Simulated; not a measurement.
Species: the vanadium ion V+. Configuration: [Ar] 3d4 (the NIST ground configuration).

Method: non-relativistic Kohn-Sham, BLYP, spin-polarised, spherical densities, point nucleus; open shells are filled with parallel spins first; computed with a radial shooting solver on a logarithmic mesh with Libxc functionals.

Energy parts (hartree):
| part | energy |
|---|---|
| total | -943.70525 |
| kinetic | 942.94741 |
| electron-nucleus | -2234.90072 |
| Hartree | 393.51936 |
| exchange-correlation | -45.27130 |

Orbitals (lengths in bohr, moments of r in powers of bohr; r(max) is where P^2 peaks; r(90%) holds 90 % of the orbital's charge):
orbital,occ.,eigenvalue (hartree),r(90%),r(max)
1s down,1,-195.8694,0.119,0.04410
1s up,1,-195.8688,0.119,0.04410
2s up,1,-21.93932,0.483,0.2582
2s down,1,-21.89814,0.482,0.2580
2p up,3,-18.52179,0.452,0.2090
2p down,3,-18.49045,0.451,0.2088
3s up,1,-2.66945,1.45,0.8278
3s down,1,-2.54814,1.45,0.8280
3p up,3,-1.75009,1.60,0.8504
3p down,3,-1.63147,1.61,0.8510
3d up,4,-0.35861,2.70,0.9111
4s up,0,-0.35780,4.69,2.678
4p up,0,-0.21916,6.02,3.310

The highest occupied level is 3d up at -9.758 eV. Virial ratio -V/T = 2.00080. For comparison, the ionisation energy in NIST's Atomic Spectra Database is 14.63 eV (measured). In exact Kohn-Sham theory the highest level is minus the ionisation energy, but local and semilocal functionals leave it too shallow, through self-interaction and a potential that decays too fast; potentials with the right tail come closer.

Timing: the run behind this took 0.13 s of wall time on one thread (processor not recorded).
